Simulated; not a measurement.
Relaxation of CH4O2Si (8 atoms, charge 0, multiplicity 1), to a largest force component of 0.02 eV/Å in at most 50 steps.

All numbers below come from RHF/6-31G* in the program.

```xyz
8
Properties=species:S:1:pos:R:3
C -0.433 1.001 -0.191
O 0.787 0.425 -0.075
Si 0.960 -0.741 1.073
O 0.565 -2.174 0.442
H -0.419 1.776 -1.027
H -0.762 1.588 0.715
H 0.812 -0.097 2.353
H 0.621 -2.248 -0.525
```

Q: Where does it end, and by what steps?

A: The run converged. After 30 steps the energy has fallen by 4.316 eV; H6 moved furthest, 1.50 Å. Parted: O2–Si3.

```
step  energy less start (eV)  largest force component (eV/Å)  accepted
   0                  0.0000                           4.752       yes
   2                 -1.4748                           3.389       yes
   4                 -2.4879                           5.537       yes
   6                 -3.5247                           1.801       yes
   8                 -3.9756                           1.085       yes
  10                 -4.1994                           1.615       yes
  12                 -4.1059                           2.950        no
  14                 -4.2653                           0.066       yes
  16                 -4.2696                           0.371       yes
  18                 -4.2722                           0.144       yes
  20                 -4.2846                           0.315       yes
  22                 -4.2917                           0.156       yes
  24                 -4.3010                           0.485       yes
  26                 -4.3152                           0.039       yes
  28                 -4.3160                           0.030       yes
  30                 -4.3162                           0.006       yes
```

```xyz
8
Properties=species:S:1:pos:R:3
C -0.302 1.136 -0.276
O 0.857 0.997 -0.020
Si 1.650 -0.909 0.919
O 0.137 -1.622 0.700
H -0.659 2.069 -0.701
H -1.017 0.344 -0.092
H 1.320 -0.190 2.202
H 0.143 -2.295 0.034
```

Time of the run: 28 s on 1 thread of Intel(R) Xeon(R) Platinum 8488C (Sapphire Rapids) (shared host), peak memory 0.14 GiB.
